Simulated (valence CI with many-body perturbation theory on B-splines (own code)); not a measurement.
The numbers below are computed, except where a source is named.
**Bk³²⁺: what the settings do**

Level of theory: configuration interaction combined with many-body perturbation theory (CI+MBPT): five valence electrons over a frozen Dirac-Fock core [Kr] 4d10 4f14, radial functions for each j: 6 s, 6 p, 5 d, 3 f, 1 g, with the one-electron correlation potential Σ1, the two-electron term Σ2, the three-electron term Σ3, Breit, model QED; selected CI, second order for the rest, scaled by the run's own slope (own B-spline code, finite nucleus).

No measured spectrum was set against this ion. As an estimate, large intervals hold to a few tenths of a per cent, small ones and those within an open d or f shell to about a per cent. The list stops below the first excitations out of the core.

The reference run has the lowest level (5s^2 5p1/2^2 5p3/2) J=3/2 and an ionisation energy of 1062.78 eV. Its largest variational space holds 9998 state functions.

Levels are named by their leading jj configuration (3d3/2^4 stands for four electrons in 3d with j = 3/2), which in mixed levels can hold well under half, so a name can repeat and another be missing.

Changed runs:
A. correlating orbitals by l 3 3 3 2 1 → 4 4 3 0 0
B. size limit of the variational space 10000 → 1500; second order for the rest on → off
C. cutoff of virtual states (hartree) 18818 → 2280; factor on the speed of light 1 → 10; QED terms on → off
D. cutoff of virtual states (hartree) 18818 → 76.06 (bad on purpose)

Excitation energies of the reference run in cm⁻¹, and shifts in cm⁻¹:

```tsv
Level	Reference	A	B	D
(5s^2 5p1/2 5p3/2^2) J=3/2	765109	-399	+239	-828
(5s^2 5p1/2 5p3/2^2) J=5/2	794295	+68	+103	-798
(5s^2 5p1/2 5p3/2^2) J=1/2	832019	+283	-498	-770
(5s^2 5p1/2^2 5d3/2) J=3/2	967739	+541	+34	+406
(5s^2 5p1/2^2 5d5/2) J=5/2	1144470	+645	+502	+344
(5s 5p1/2^2 5p3/2^2) J=5/2	1393490	-145	+692	-621
(5s 5p1/2^2 5p3/2^2) J=1/2	1472640	+284	-186	-558
(5s 5p1/2^2 5p3/2^2) J=3/2	1480350	+214	+624	-501
(5s^2 5p3/2^3) J=3/2	1602920	-24	-125	-1594
Ionisation energy (eV)	1062.78	-0.12	-0.14	-0.28
```

Run C ends with another lowest level, (5s^2 5p1/2 5p3/2^2) J=3/2, and an ionisation energy of 1049.95 eV.

Run times: 5 timed runs behind this took 31 to 54 s of wall time each (median 44 s), on one thread of Intel Xeon 6975P-C (Granite Rapids). The hosts were shared, so the times are rough.
